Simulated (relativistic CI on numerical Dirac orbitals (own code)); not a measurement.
## Fl⁸⁷⁺: computed level list

Method of calculation: Dirac-Coulomb-Breit CI, KLI orbitals optimised for each configuration, model QED (radiative potential, 1s self-energy scaled to tabulated hydrogen-like ionisation energies up to Z = 110 and extrapolated), unscaled Slater integrals (own radial code, finite nucleus).

Configuration list (outside the closed core [Ne]): 3s2 3p6 3d9, 3s2 3p5 3d10, 3s 3p6 3d10, 3s2 3p6 3d8 4s, 3s2 3p6 3d8 4p, 3s2 3p6 3d8 4d, 3s2 3p4 3d10 4s, 3s2 3p5 3d9 4s, 3s2 3p6 3d8 4f, 3s2 3p6 3d7 4s2, 3s2 3p4 3d10 4p, 3s2 3p6 3d7 4s 4p, 3s2 3p5 3d9 4p, 3s2 3p4 3d10 4d, 3s2 3p6 3d7 4s 4d, 3s2 3p6 3d8 5s, 3s2 3p6 3d7 4p2, 3s2 3p5 3d8 4s2, 3s2 3p5 3d9 4d, 3s 3p5 3d10 4s, 3s2 3p6 3d8 5p, 3s2 3p5 3d9 4f, 3s2 3p6 3d7 4p 4d, 3s2 3p5 3d8 4s 4p, 3s2 3p6 3d8 5d, 3s 3p6 3d9 4s, 3s 3p5 3d10 4p, 3s2 3p6 3d8 5f, 3s2 3p6 3d8 5g, 3s2 3p6 3d7 4d2, 3s2 3p5 3d8 4s 4d, 3s 3p5 3d10 4d, 3s2 3p5 3d8 4p2, 3s2 3p4 3d9 4s2, 3s2 3p6 3d8 6s, 3s 3p6 3d9 4p. Levels of other configurations are missing.

| No. | Configuration | Term | J | E (10³ cm⁻¹) | % | Next component (%) | Landé g | Lifetime (s) |
| --- | --- | --- | --- | --- | --- | --- | --- | --- |
| 41 | 3s2 3p5 3d9 4s | 2P° | 1/2 | 43242.8 | 76 | 10 4P° | 0.793 | 1.34e-13 |
| 42 | 3s2 3p5 3d9 4s | 2P° | 3/2 | 43255.5 | 63 | 26 4P° | 1.377 | 4.98e-15 |
| 43 | 3s2 3p6 3d8 4p | 4G° | 5/2 | 43285.6 | 47 | 38 2F° | 0.747 | 4.12e-14 |
| 44 | 3s2 3p6 3d8 4p | 2D° | 3/2 | 43369.6 | 43 | 30 4F° | 0.800 | 6.80e-15 |
| 45 | 3s2 3p6 3d8 4p | 2P° | 1/2 | 43679.3 | 55 | 32 4D° | 0.640 | 1.38e-14 |
| 46 | 3s2 3p6 3d8 4p | 4G° | 11/2 | 43881.4 | 82 | 18 2H° | 1.213 | 2.99e-14 |
| 47 | 3s2 3p6 3d8 4p | 4F° | 9/2 | 43945.5 | 56 | 38 2G° | 1.200 | 2.79e-14 |
| 48 | 3s2 3p6 3d8 4p | 2F° | 7/2 | 43979.1 | 51 | 32 4D° | 1.186 | 1.56e-14 |
| 49 | 3s2 3p6 3d8 4p | 2D° | 5/2 | 44001.4 | 54 | 21 2F° | 1.118 | 1.50e-14 |
| 50 | 3s2 3p6 3d8 4p | 2D° | 5/2 | 44063.2 | 55 | 24 4P° | 1.219 | 1.42e-14 |
| 51 | 3s2 3p6 3d8 4p | 2F° | 7/2 | 44075.2 | 47 | 43 4D° | 1.222 | 2.81e-14 |
| 52 | 3s2 3p6 3d8 4p | 2P° | 1/2 | 44125.2 | 58 | 24 2S° | 1.003 | 2.46e-14 |
| 53 | 3s2 3p6 3d8 4p | 2P° | 3/2 | 44127.8 | 50 | 27 2D° | 1.197 | 1.34e-14 |
| 54 | 3s2 3p5 3d9 4p | 4D | 7/2 | 44358.9 | 54 | 25 4F | 1.284 | 3.20e-13 |
| 55 | 3s2 3p5 3d9 4p | 2G | 9/2 | 44383.0 | 44 | 31 4G | 1.154 | 2.75e-13 |
| 56 | 3s2 3p6 3d8 4p | 2P° | 3/2 | 44396.3 | 57 | 14 2D° | 1.317 | 2.28e-14 |
| 57 | 3s2 3p5 3d9 4p | 2P | 3/2 | 44511.8 | 31 | 27 2D | 1.272 | 1.36e-13 |
| 58 | 3s2 3p5 3d9 4p | 2F | 5/2 | 44513.9 | 39 | 29 2D | 1.066 | 1.54e-13 |
| 59 | 3s2 3p5 3d9 4p | 4P | 5/2 | 44693.4 | 33 | 26 2D | 1.300 | 1.05e-13 |
| 60 | 3s2 3p5 3d9 4p | 2F | 7/2 | 44742.5 | 38 | 24 4F | 1.135 | 7.04e-14 |
| 61 | 3s2 3p5 3d9 4p | 2D | 3/2 | 44892.5 | 54 | 18 2P | 0.941 | 1.10e-13 |
| 62 | 3s2 3p5 3d9 4p | 2P | 1/2 | 44899.0 | 42 | 27 2S | 1.240 | 1.01e-13 |
| 63 | 3s2 3p6 3d8 4d | 2H | 11/2 | 46137.6 | 46 | 29 4H | 1.067 | 2.67e-14 |
| 64 | 3s2 3p6 3d8 4d | 4P | 5/2 | 46172.6 | 38 | 27 4D | 1.323 | 2.06e-14 |
| 65 | 3s2 3p6 3d8 4d | 4F | 7/2 | 46187.3 | 30 | 27 4D | 1.174 | 2.26e-14 |
| 66 | 3s2 3p6 3d8 4d | 2G | 9/2 | 46193.0 | 31 | 30 4G | 1.109 | 2.51e-14 |
| 67 | 3s2 3p6 3d8 4d | 2F | 5/2 | 46296.6 | 40 | 20 2D | 1.048 | 2.39e-14 |
| 68 | 3s2 3p6 3d8 4d | 2D | 3/2 | 46308.1 | 42 | 22 4D | 1.070 | 2.28e-14 |
| 69 | 3s2 3p6 3d8 4d | 2G | 7/2 | 46318.1 | 41 | 28 2F | 1.015 | 2.61e-14 |
| 70 | 3s2 3p6 3d8 4d | 4P | 1/2 | 46367.7 | 36 | 34 2P | 1.533 | 2.30e-14 |
| 71 | 3s2 3p6 3d8 4d | 2D | 3/2 | 46630.9 | 62 | 21 4F | 0.796 | 2.49e-14 |
| 72 | 3s2 3p5 3d9 4s | 4D° | 5/2 | 47082.9 | 42 | 28 2D° | 1.225 | 3.96e-14 |
| 73 | 3s2 3p5 3d9 4s | 4D° | 3/2 | 47099.2 | 37 | 32 2D° | 0.940 | 6.02e-15 |
| 74 | 3s2 3p5 3d9 4s | 4P° | 1/2 | 47196.5 | 77 | 18 4D° | 2.062 | 9.75e-14 |
| 75 | 3s2 3p5 3d9 4s | 2F° | 7/2 | 47202.9 | 54 | 39 4F° | 1.159 | 1.16e-13 |
| 76 | 3s2 3p5 3d9 4s | 4P° | 3/2 | 47227.7 | 36 | 32 2D° | 1.244 | 6.44e-15 |
| 77 | 3s2 3p5 3d9 4s | 2F° | 5/2 | 47234.7 | 66 | 25 4F° | 0.888 | 3.33e-15 |
| 78 | 3s2 3p5 3d9 4s | 2P° | 1/2 | 47259.8 | 70 | 22 4D° | 0.603 | 3.19e-15 |
| 79 | 3s2 3p6 3d8 4d | 4H | 13/2 | 47717.5 | 82 | 18 2I | 1.178 | 4.68e-13 |
| 80 | 3s2 3p6 3d8 4d | 2P | 3/2 | 47734.6 | 53 | 26 2D | 1.164 | 4.05e-13 |
| 81 | 3s2 3p6 3d8 4d | 2F | 7/2 | 47741.2 | 53 | 31 4D | 1.172 | 4.77e-13 |
| 82 | 3s2 3p6 3d8 4d | 4G | 11/2 | 47764.9 | 64 | 33 2H | 1.179 | 4.62e-13 |
| 83 | 3s2 3p6 3d8 4d | 2G | 9/2 | 47807.8 | 46 | 46 4F | 1.176 | 3.57e-13 |
| 84 | 3s2 3p6 3d8 4d | 2D | 5/2 | 47848.6 | 53 | 20 2F | 1.173 | 3.89e-13 |
| 85 | 3s2 3p6 3d8 4d | 2F | 7/2 | 47890.1 | 54 | 29 4D | 1.176 | 3.96e-13 |

Energies count from the lowest computed level; ° marks odd parity; lifetimes are radiative, by E1, M1, E2, M2 decay to levels of this space only.

The mean weight of the leading LS term, summed over parents, in these 45 levels is 51 %, and that of the leading jj configuration (from the same eigenvectors) 98 %, so jj coupling describes them better and the LS labels are nominal.

At this charge energies of transitions that change n are usually good to better than 1 %, and those within a shell (Δn = 0) to a few per cent.

LS names give the leading component of a level, which can be under half, so a name can repeat, a term be missing and a line seem to break the LS rules.

Time and hardware: the calculation behind this needed 3.9 s of wall time on one thread (processor not recorded).
